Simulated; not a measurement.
Results at the PBE0-D4/def2-TZVP geometry: HOMO–LUMO gap (ωB97M-V/def2-TZVPP) 12.39 eV; HOMO energy (ωB97M-V/def2-TZVPP) -10.88 eV; LUMO energy (ωB97M-V/def2-TZVPP) 1.51 eV.

Each molecule was computed in one conformer, which needn't be the lowest.

Question: Which molecule gave them?
A. `NC1(O)N[SiH2]1`
B. `[OH][Al]([OH])[SeH]`
C. `C=[CH][Al]([OH])[OH]`
D. `BOCCC`

Answer: D. The others give `[OH][Al]([OH])[SeH]`: 10.49, -9.53, 0.96; `NC1(O)N[SiH2]1`: 10.18, -8.82, 1.36; `C=[CH][Al]([OH])[OH]`: 11.51, -10.35, 1.15.

Wall times of runs on species here: PBE0-D4/def2-TZVP vibrational analysis (2 runs), 45 s to 2.5 min each. They ran on 2 to 4 threads of AMD EPYC 9R45 or Arm Neoverse V1. Shared hosts; development build.
